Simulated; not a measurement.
All-electron atom: neutral vanadium in [Ar] 3d2.5 4s2 4d0.5 (fractional occupations, a model configuration).

All-electron calculation, Dirac Kohn-Sham, PBEsol, spin-unpolarised, spherical densities, finite nucleus; open shells fill j = l - 1/2 first; Fermi nuclear charge, rms radius 3.6002 fm. Program: a radial shooting solver on a logarithmic mesh with Libxc functionals.

Energy parts (eV):
total: -25792.721
kinetic: 26066.981
electron-nucleus: -61353.596
Hartree: 10688.873
exchange-correlation: -1194.980

Orbitals (lengths in bohr, moments of r in powers of bohr; r(90%) holds 90 % of the orbital's charge):
\begin{tabular}{lrrrrrrr}
orbital & occ. & eigenvalue (eV) & <r> & <1/r> & <r^4> & r(90%) & small-component weight \\ \hline
1s1/2 & 2 & -5362.586 & 0.06649 & 22.82 & 0.00009096 & 0.119 & 6.79e-03 \\
2s1/2 & 2 & -607.2802 & 0.3084 & 4.808 & 0.02225 & 0.479 & 1.20e-03 \\
2p1/2 & 2 & -512.8862 & 0.2724 & 4.746 & 0.01725 & 0.448 & 1.18e-03 \\
2p3/2 & 4 & -505.8015 & 0.2752 & 4.680 & 0.01785 & 0.452 & 1.17e-03 \\
3s1/2 & 2 & -75.1555 & 0.9454 & 1.494 & 1.721 & 1.41 & 2.54e-04 \\
3p1/2 & 2 & -49.5354 & 1.004 & 1.370 & 2.472 & 1.55 & 2.21e-04 \\
3p3/2 & 4 & -48.6906 & 1.013 & 1.356 & 2.555 & 1.56 & 2.18e-04 \\
3d3/2 & 2.5 & -9.7783 & 1.336 & 1.007 & 14.32 & 2.32 & 1.30e-04 \\
3d5/2 & 0 & -9.7061 & 1.340 & 1.004 & 14.53 & 2.33 & 1.29e-04 \\
4s1/2 & 2 & -7.2981 & 3.080 & 0.4229 & 190.0 & 4.59 & 3.02e-05 \\
4d3/2 & 0.5 & -0.4352 & 14.40 & 0.08349 & 83630 & 21.1 & 1.24e-06 \\
4d5/2 & 0 & -0.4349 & 14.41 & 0.08342 & 83770 & 21.1 & 1.24e-06 \\
\end{tabular}

The highest occupied level is 4d3/2 at -0.435 eV. The configuration is held as typed, so some empty levels lie below it. The electron density at the nucleus is 9868 e/bohr^3. The density falls to 0.001 e/bohr^3 at r = 4.53 bohr.

Time and hardware: the calculation behind this needed 0.09 s of wall time on one thread (processor not recorded).
